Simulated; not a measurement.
Two structures of C2H8BNS, singlet, reached by relaxing down either side of one saddle point (PBE0-D4/def2-TZVP). Energies are electronic, without zero-point energy. Basis: def2-TZVPP and def2-QZVPP; cores frozen in the correlated methods. Extrapolation: Hartree–Fock as exp(−7.88 √X), correlation as X^−2.97. First:

```
13
angstrom
B 0.7539 0.2874 0.9826
S 0.5067 -0.6734 2.5099
N -0.0188 0.0522 -0.1505
C -1.0621 -0.9401 -0.2413
C 0.1632 0.8036 -1.3699
H 0.9599 1.5344 -1.2409
H 1.5951 1.1345 0.9553
H 1.4644 -0.0532 3.2118
H -1.1657 -1.4811 0.6987
H -0.8413 -1.6662 -1.0323
H -2.0252 -0.4722 -0.4756
H 0.4269 0.1410 -2.2029
H -0.7569 1.3331 -1.6448
```

Second:

B1  (-0.152, 0.133, 0.839)
S2  (3.788, 0.755, 0.815)
N3  (-1.039, -0.187, -0.110)
C4  (-2.299, -0.501, -0.688)
C5  (0.319, -0.068, -0.644)
H6  (2.504, 0.495, 0.508)
H7  (0.000, 0.372, 1.989)
H8  (3.494, 0.972, 2.106)
H9  (-3.073, -0.482, 0.081)
H10  (-2.279, -1.496, -1.144)
H11  (-2.559, 0.222, -1.468)
H12  (0.792, -0.994, -0.977)
H13  (0.506, 0.778, -1.308)
(Å)

**Question.** Which bonds change from the first to the second?

**Answer.** C₂H₈BNS ([CH3][N]([CH3])[BH][SH]) → C₂H₆BN ([CH3][N]1[BH][CH2]1) + H₂S; bonds formed: B1–C5, S2–H6; bonds broken: B1–S2, C5–H6.

**Question.** Give the saddle point's structure and its height above each. (Judge from chemistry; the value comes from the calculation.)

**Answer.** By the calculation: 348.1 kJ/mol above the first and 84.2 kJ/mol above the second (CCSD(T) at an estimated basis limit (MP2 extrapolated from triple and quadruple zeta, plus CCSD(T) − MP2 in triple zeta)).
```xyz
13
angstrom
B 0.2530 0.7962 0.6495
S 1.6210 -0.7240 1.2483
N -0.8507 0.3448 -0.1321
C -1.4812 -0.9380 -0.2556
C 0.2461 0.7446 -0.9804
H 1.5585 0.2042 0.0638
H 0.3946 1.6901 1.4213
H 2.3936 0.1234 1.9434
H -2.0798 -1.1341 0.6362
H -0.7626 -1.7648 -0.3702
H -2.1479 -0.9522 -1.1222
H 0.7304 -0.0540 -1.5522
H 0.1249 1.6638 -1.5498
```

T1 diagnostic: at most 0.013.

Labels in which every atom is bracketed show which atoms are joined, not bond orders.

For scale, one of the runs: CCSD(T)/def2-TZVPP, 278 basis functions, launched by `dft run in.yaml --threads 8 --pin off --events-out ev --progress --plain --max-ram 19148MiB`. The run took 94 s on 8 CPU threads of a Oxide Virtual Turin-like (shared host), with 7.9 GiB of host memory at its peak.
